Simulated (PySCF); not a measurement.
C9H10O2.
SMILES with atom numbers: `[CH3:1][CH2:2][O:3][C:4](=[O:5])[c:6]1[cH:7][cH:8][cH:9][cH:10][cH:11]1` (hydrogens: H12, H13, H14 on C1; H15, H16 on C2; H17 on C7; H18 on C8; H19 on C9; H20 on C10; H21 on C11)

Geometry (PBE0-D3(BJ)/def2-SVP, Å), atoms numbered from 1 in this order:
```
atom  x, y, z in Å
C1     3.5239    0.3245   -0.1945
C2     2.6844    0.3354    1.0625
O3     1.2993    0.5069    0.7673
C4     0.6069   -0.5930    0.4484
O5     1.0905   -1.6978    0.4104
C6    -0.8202   -0.2971    0.1497
C7    -1.6499   -1.3681   -0.1987
C8    -2.9924   -1.1446   -0.4854
C9    -3.5102    0.1500   -0.4255
C10   -2.6851    1.2203   -0.0790
C11   -1.3410    1.0000    0.2087
H12    3.2802   -0.5494   -0.8150
H13    4.5916    0.2724    0.0668
H14    3.3576    1.2377   -0.7851
H15    2.9421    1.1851    1.7102
H16    2.8145   -0.5992    1.6283
H17   -1.2151   -2.3689   -0.2371
H18   -3.6396   -1.9816   -0.7574
H19   -4.5650    0.3262   -0.6508
H20   -3.0930    2.2327   -0.0326
H21   -0.6833    1.8264    0.4811
```

Computed with PBE0-D3(BJ)/def2-SVP geometry optimisation, gas phase in PySCF 2.14.0.

Masses are those of the commonest isotopes; rigid-rotor values at the optimised geometry. The values belong to one conformer with, in the numbering `[CH3:1][CH2:2][O:3][C:4](=[O:5])[c:6]1[cH:7][cH:8][cH:9][cH:10][cH:11]1`, C1–C2–O3–C4 84°, C2–O3–C4–O5 1°, O3–C4–C6–C7 180°.

(1) What are A, B and C (GHz)?

(2) Classify the top.

(3) What does the inertial defect say?

(4) Give the other two planar moments, Paa and Pbb, and the rms extents of the mass along the axes.

(5) Where do the levels up to J = 3 lie, in MHz?

(6) Predict some low-J microwave lines.

(7) Estimate the classical rotational partition function at 100 K, 200 K and 298.15 K.

Answers

(1) Ia = 169.09, Ib = 827.45, Ic = 949.73 u·Å²; 505379 MHz·u·Å²/I gives 2989, 610.8 and 532.1 MHz, that is A = 2.9888, B = 0.6108, C = 0.5321 GHz.

(2) A near-prolate asymmetric top; Ray's κ = -0.936.

(3) Not planar: Δ = Ic − Ia − Ib = -46.81 u·Å². For a rigid frame Δ = −2 Σ m c², so Σ m c² = 23.40 u·Å² lies off the ab plane: 7.34 from hydrogen and 16.06 from heavier atoms. The atom farthest from that plane is 1.54 Å away.

(4) Paa = Σ m a² = (Ib + Ic − Ia)/2 = 804.05 and Pbb = Σ m b² = (Ia + Ic − Ib)/2 = 145.69 u·Å². With the mass M = 150.07 u, the rms extents √(P/M) along a, b and c are 2.31, 0.99, 0.39 Å.

(5) Above 0(0,0):
J = 1: 1(0,1) 1143, 1(1,1) 3521, 1(1,0) 3600
J = 2: 2(0,2) 3427, 2(1,2) 5728, 2(1,1) 5964, 2(2,1) 13098, 2(2,0) 13100
J = 3: 3(0,3) 6848, 3(1,3) 9038, 3(1,2) 9509, 3(2,2) 16527, 3(2,1) 16536, 3(3,1) 28614, 3(3,0) 28614
The levels of one J sum to (2J + 1)J(J + 1)(A + B + C)/3.

(6) The dipole components are |μa| = 0.31 D, |μb| = 1.75 D, |μc| = 0.12 D. Intensities carry the squares of the components, which stand as 0.03 : 1.00 : 0.00 (a : b : c). Some lines, for components of 0.1 D or more:

```tsv
type	branch	J(Ka,Kc)	MHz	lower level (cm⁻¹)
a	R	1(0,1) ← 0(0,0)	1143	0.000
c	Q	3(1,3) ← 3(0,3)	2190	0.228
b	Q	1(1,0) ← 1(0,1)	2457	0.038
a	R	3(1,3) ← 2(1,2)	3310	0.191
a	R	3(2,1) ← 2(2,0)	3436	0.437
a	R	4(3,2) ← 3(3,1)	4575	0.954
c	R	3(1,2) ← 2(0,2)	6083	0.114
b	Q	4(2,2) ← 4(1,3)	6891	0.475
c	Q	3(2,2) ← 3(1,2)	7017	0.317
b	Q	4(2,3) ← 4(1,4)	7649	0.449
c	R	2(2,1) ← 1(1,1)	9577	0.117
c	R	3(2,1) ← 2(1,1)	10572	0.199
b	R	3(2,1) ← 2(1,2)	10808	0.191
c	Q	3(3,1) ← 3(2,1)	12078	0.552
b	Q	3(3,1) ← 3(2,2)	12088	0.551
```

(7) Point group C1, symmetry number σ = 1; q = (√π/σ)·√((kT/h)³/(ABC)), k/h = 20836.6 MHz/K: 171000 at 100 K, 484000 at 200 K, 881000 at 298.15 K.

No PBE0-D3(BJ)/def2-SVP frequencies stand behind this structure, so it isn't proved a minimum. Zero-point vibration and centrifugal distortion are left out. A rigid rotor knows nothing of internal rotation, which can split or shift real lines.

Cost: about 10 min of CPU time on one thread; the machine was shared, so the figure is rough. That covers the optimisation of the geometry.
